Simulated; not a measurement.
Values are calculated unless marked as measured or tabulated.
Am XLIX, configuration [Kr] 4d10 4f1.

Level of theory: non-relativistic Kohn-Sham, LB94 model potential, spin-polarised, spherical densities, point nucleus; open shells are filled with parallel spins first (spin-orbit coupling, left out, can overturn this in heavy ions); relativity is left out, which matters for an element this heavy (a radial shooting solver on a logarithmic mesh with Libxc functionals).

Energy parts (Ry):
kinetic: 52398.2046
electron-nucleus: -115932.6872
Hartree: 11906.3658
(The LB94 potential has no energy functional, so no total or exchange-correlation energy is given.)

Orbitals (lengths in bohr, moments of r in powers of bohr; <r^-3> diverges for s and p1/2; r(max) is where P^2 peaks):
orbital  occ.  eigenvalue (Ry)       <r^4>  <r^-3>   r(max)
1s down     1        -8075.072   2.870e-07       -  0.01057
1s up       1        -8075.072   2.870e-07       -  0.01057
2s down     1        -1547.321  0.00004462       -  0.05710
2s up       1        -1547.314  0.00004462       -  0.05710
2p down     3        -1504.440  0.00002758   31220  0.04416
2p up       3        -1504.434  0.00002758   31230  0.04416
3s up       1        -514.5073    0.001350       -   0.1534
3s down     1        -514.4613    0.001349       -   0.1533
3p up       3        -493.7859    0.001162    7268   0.1436
3p down     3        -493.7509    0.001161    7272   0.1436
3d up       5        -455.1344   0.0007315    1321   0.1117
3d down     5        -455.1216   0.0007307    1321   0.1117
4s up       1        -233.3854     0.01977       -   0.3206
4s down     1        -233.2134     0.01980       -   0.3207
4p up       3        -223.7180     0.01935    2264   0.3154
4p down     3        -223.5422     0.01938    2261   0.3154
4d up       5        -206.1704     0.01765   398.2   0.2986
4d down     5        -205.9871     0.01768   397.9   0.2986
4f up       1        -183.9470     0.01254   113.1   0.2406
4f down     0        -183.7741     0.01255   113.2   0.2405

The highest occupied level is 4f up at -2502.7 eV. For comparison, the ionisation energy in NIST's Atomic Spectra Database is 2480 eV (theoretical). In exact Kohn-Sham theory the highest level is minus the ionisation energy; the functional's error, spin-orbit coupling or QED terms that a run lacks, the filling of open shells and the uncertainty of a tabulated value can all part the two. The electron density at the nucleus is 6.196e+05 e/bohr^3. The spin density at the nucleus is -0.098 e/bohr^3 (1s 0.010, 2s 0.208, 3s -3.475, 4s 3.159). Summed over all electrons, <r^2> = 2.601 bohr^2, which gives a Langevin (diamagnetic) susceptibility term of -2.06 x 10^-6 cm^3/mol.

Run time: the calculation behind this took 0.16 s (wall time) on one thread (processor not recorded).
